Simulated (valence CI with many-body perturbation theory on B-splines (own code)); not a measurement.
# Forbidden lines of Mt XXVIII

Calculated by valence CI with perturbative core correlation (CI+MBPT): four valence electrons over a frozen Dirac-Fock core [Xe] 4f14 5d10, radial functions for each j: 8 s, 8 p, 9 d, 9 f, 6 g, 3 h, 2 i, with the one-electron correlation potential Σ1 (screened to all orders), the two-electron term Σ2, the three-electron term Σ3, Breit, model QED; selected single and double excitations, second order for the rest, scaled by the run's own slope (own B-spline code, finite nucleus).

The last digits are not significant, and no measured levels were compared; by estimate large intervals hold to a few tenths of a per cent, small ones and those within an open d or f shell to about a per cent. Core correlation moves these levels by up to 19000 cm⁻¹, and in measured spectra 5 to 20 % of such shifts remained as error; rates that hang on mixing are uncertain with them. The start configuration was taken from a lighter ion of the sequence.

Lines 1 to 50 of 101 in falling wavelength, among levels below 15.471 eV, chosen from the decays that carry over 1 % of a level's rate. Wavelengths and rates use the calculated energies. Electric multipoles are in the length gauge, E1 and E2 with the static RPA response of the core. Weak lines are less certain than strong ones. Lines between different terms over intervals too small for the method are left out, as are lines whose strength nearly cancels. Where a level lies close to another of its J and parity, the split of strength between their lines is uncertain. The highest levels of a list are the least certain. Branching is blank where the lifetime is uncertain.

Levels are named by their leading jj configuration (3d3/2^4 stands for four electrons in 3d with j = 3/2), which in mixed levels can hold well under half, so a name can repeat and another be missing. Letters in brackets count levels of one name in rising energy.

```tsv
λ vac (Å)	Upper	Lower	Type	A (s⁻¹)	Branch %
31490	(5f5/2^3 5f7/2) J=8	(5f5/2^3 5f7/2) J=7	M1	3.09e-01	100.0
20470	(5f5/2^3 6s) J=2 [a]	(5f5/2^3 6s) J=1	M1	2.79e+00	6.5
20080	(5f5/2^3 5f7/2) J=7	(5f5/2^3 5f7/2) J=6 [a]	M1	2.28e+00	15.8
14410	(5f5/2^3 6s) J=3	(5f5/2^3 6s) J=2 [b]	M1	9.00e+00	1.3
9981	(5f5/2^3 6s) J=2 [b]	(5f5/2^3 6s) J=2 [a]	M1	1.37e+00	1.8
8604	(5f5/2^3 6s) J=5	(5f5/2^3 6s) J=4	M1	4.77e+01	99.7
7239	(5f5/2^2 5f7/2 6s) J=8	(5f5/2^2 5f7/2 6s) J=7 [a]	M1	5.31e+01	16.6
5896	(5f5/2^3 6s) J=3	(5f5/2^3 6s) J=2 [a]	M1	2.12e+01	2.9
5810	(5f5/2^3 5f7/2) J=6 [a]	(5f5/2^3 5f7/2) J=5 [a]	M1	1.47e+02	64.7
5347	(5f5/2^3 6s) J=1	(5f5/2^4) J=4	E3	4.67e-11	
5262	(5f5/2^4) J=2	(5f5/2^4) J=4	E2	6.56e-03	
4769	(5f5/2^2 5f7/2 6s) J=7 [b]	(5f5/2^2 5f7/2 6s) J=7 [a]	M1	1.41e+01	1.3
4678	(5f5/2^2 5f7/2 6s) J=7 [a]	(5f5/2^2 5f7/2 6s) J=6 [a]	M1	3.32e+02	99.1
3912	(5f5/2^2 5f7/2 6s) J=6 [b]	(5f5/2^2 5f7/2 6s) J=5 [a]	M1	8.18e+01	15.5
3901	(5f5/2^2 5f7/2 6s) J=6 [c]	(5f5/2^2 5f7/2 6s) J=5 [b]	M1	4.77e+01	1.5
3543	(5f5/2^2 5f7/2 6s) J=2 [a]	(5f5/2^3 6s) J=2 [b]	M1	1.25e+02	8.1
3500	(5f5/2^2 5f7/2 6s) J=6 [b]	(5f5/2^2 5f7/2 6s) J=6 [a]	M1	1.29e+01	2.4
3432	(5f5/2^2 5f7/2 6s) J=3 [a]	(5f5/2^3 6s) J=2 [b]	M1	1.16e+02	1.3
3015	(5f5/2 5f7/2^2 6s) J=7	(5f5/2^2 5f7/2 6s) J=6 [b]	M1	1.34e+02	2.0
2685	(5f5/2^2 5f7/2 6s) J=4 [c]	(5f5/2^3 6s) J=3	M1	1.53e+03	10.2
2662	(5f5/2^2 5f7/2^2) J=6	(5f5/2^3 5f7/2) J=6 [a]	M1	4.33e+02	5.6
2627	(5f5/2^2 5f7/2^2) J=5	(5f5/2^3 5f7/2) J=5 [b]	M1	4.60e+02	2.5
2615	(5f5/2^2 5f7/2 6s) J=2 [a]	(5f5/2^3 6s) J=2 [a]	M1	3.50e+02	22.8
2571	(5f5/2^3 5f7/2) J=1 [a]	(5f5/2^4) J=2	M1	1.22e+03	39.2
2560	(5f5/2^3 5f7/2) J=4 [c]	(5f5/2^3 5f7/2) J=3 [b]	M1	7.49e+02	2.3
2554	(5f5/2^2 5f7/2 6s) J=3 [a]	(5f5/2^3 6s) J=2 [a]	M1	7.75e+02	8.7
2547	(5f5/2^2 5f7/2 6s) J=1 [a]	(5f5/2^3 6s) J=2 [b]	M1	2.16e+02	1.9
2531	(5f5/2 5f7/2^2 6s) J=6	(5f5/2^2 5f7/2 6s) J=6 [b]	M1	3.89e+02	4.4
2517	(5f5/2^3 5f7/2) J=1 [b]	(5f5/2^4) J=0	M1	1.59e+03	12.1
2478	(5f5/2 5f7/2^2 6s) J=7	(5f5/2^2 5f7/2 6s) J=7 [a]	M1	4.90e+02	7.2
2422	(5f5/2^2 5f7/2^2) J=7	(5f5/2^3 5f7/2) J=7	M1	1.09e+03	29.3
2390	(5f5/2^2 5f7/2 6s) J=6 [a]	(5f5/2^3 6s) J=5	M1	2.96e+03	100.0
2368	(5f5/2^2 5f7/2 6s) J=6 [c]	(5f5/2^2 5f7/2 6s) J=5 [a]	M1	7.18e+01	2.3
2361	(5f5/2^2 5f7/2 6s) J=7 [b]	(5f5/2^2 5f7/2 6s) J=6 [a]	M1	8.05e+01	7.2
2355	(5f5/2^3 5f7/2) J=5 [a]	(5f5/2^4) J=4	M1	2.99e+03	89.7
2319	(5f5/2^2 5f7/2 6s) J=2 [a]	(5f5/2^3 6s) J=1	M1	9.40e+02	61.3
2306	(5f5/2^2 5f7/2^2) J=8	(5f5/2^3 5f7/2) J=8	M1	1.75e+03	49.1
2230	(5f5/2^2 5f7/2 6s) J=5 [a]	(5f5/2^3 6s) J=5	M1	9.09e+01	2.5
2230	(5f5/2^3 5f7/2) J=3 [a]	(5f5/2^4) J=2	M1	5.66e+02	27.8
2211	(5f5/2^2 5f7/2 6s) J=6 [c]	(5f5/2^2 5f7/2 6s) J=6 [a]	M1	3.43e+01	1.1
2171	(5f5/2^2 5f7/2^2) J=4	(5f5/2^3 5f7/2) J=3 [b]	M1	4.39e+02	1.6
2170	(5f5/2 5f7/2 6s^2) J=3	(5f5/2^2 6s^2) J=2	M1	1.76e+03	13.8
2168	(5f5/2^3 5f7/2) J=2 [a]	(5f5/2^4) J=2	M1	1.26e+03	15.2
2166	(5f5/2^2 5f7/2 6s) J=2 [c]	(5f5/2^3 6s) J=3	M1	1.85e+02	3.3
2161	(5f5/2^2 5f7/2^2) J=7	(5f5/2^3 5f7/2) J=6 [a]	M1	2.06e+03	55.6
2148	(5f5/2^2 5f7/2^2) J=8	(5f5/2^3 5f7/2) J=7	M1	8.68e+02	24.4
2109	(5f5/2^3 5f7/2) J=5 [b]	(5f5/2^2 6s^2) J=4	M1	7.50e+02	7.3
2094	(5f5/2^3 5f7/2) J=3 [b]	(5f5/2^4) J=2	M1	2.50e+03	52.8
2073	(5f5/2^2 5f7/2^2) J=2	(5f5/2^3 5f7/2) J=3 [b]	M1	5.78e+02	2.1
2063	(5f5/2 5f7/2^2 6s) J=6	(5f5/2^2 5f7/2 6s) J=5 [b]	M1	1.96e+02	2.2
```

Timing: the run behind this took 7 min on one thread of Intel Xeon at 2.3 GHz. The host was shared with other jobs.
